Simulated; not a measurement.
Start from `CCOC(O)F` and change one atom or group to get `O[SiH2]OC(O)F`.

PBE0-D4/def2-TZVP geometries, multiplicity 1. Each molecule was computed in one conformer, which needn't be the lowest.

| property | `CCOC(O)F` |
| --- | --- |
| HOMO energy (B3LYP/def2-TZVPP) / eV | -8.06 |
| size of the dipole moment (B3LYP/def2-TZVPP) / D | 2.39 |
| HOMO energy (PBE0/def2-TZVPP) / eV | -8.30 |
| LUMO energy (B3LYP/def2-TZVPP) / eV | 0.85 |
| size of the dipole moment (PBE/def2-TZVPP) / D | 2.24 |
| HOMO–LUMO gap (PBE/def2-TZVPP) / eV | 7.00 |

Q: Give the same properties after the change, and the shifts. (Best estimate.)

A: the program gave:
| property | `O[SiH2]OC(O)F` | shift |
| --- | --- | --- |
| HOMO energy (B3LYP/def2-TZVPP) / eV | -8.74 | -0.68 |
| size of the dipole moment (B3LYP/def2-TZVPP) / D | 0.82 | -1.57 |
| HOMO energy (PBE0/def2-TZVPP) / eV | -8.94 | -0.64 |
| LUMO energy (B3LYP/def2-TZVPP) / eV | 0.10 | -0.75 |
| size of the dipole moment (PBE/def2-TZVPP) / D | 0.77 | -1.47 |
| HOMO–LUMO gap (PBE/def2-TZVPP) / eV | 6.94 | -0.06 |

With PBE0 the HOMO falls by 0.64 eV and the LUMO falls by 0.82 eV, so the gap narrows by about 0.18 eV. PBE moves the HOMO by -0.80 eV and ωB97M-V by -0.53 eV. Dipoles are sizes alone; their direction can turn.

B3LYP here is the variant with VWN-RPA as its local correlation; programs differ in this.

Positive LUMOs are unbound, so they and the gaps depend on the basis.

Wall-clock times of runs on species here (11 to 13 atoms): PBE0-D4/def2-TZVPP single point (2 runs), 1.4 to 3.6 s each on 2 to 4 threads, plus one NVIDIA H100 GPU for one of the runs; PBE0-D4/def2-TZVP relaxation (2 runs), 6 to 54 s each on 2 to 4 threads, plus one NVIDIA H100 GPU for one of the runs. They ran on AMD EPYC 7R13 or Arm Neoverse V1. The hosts and some GPUs were shared, and the program was a development build.
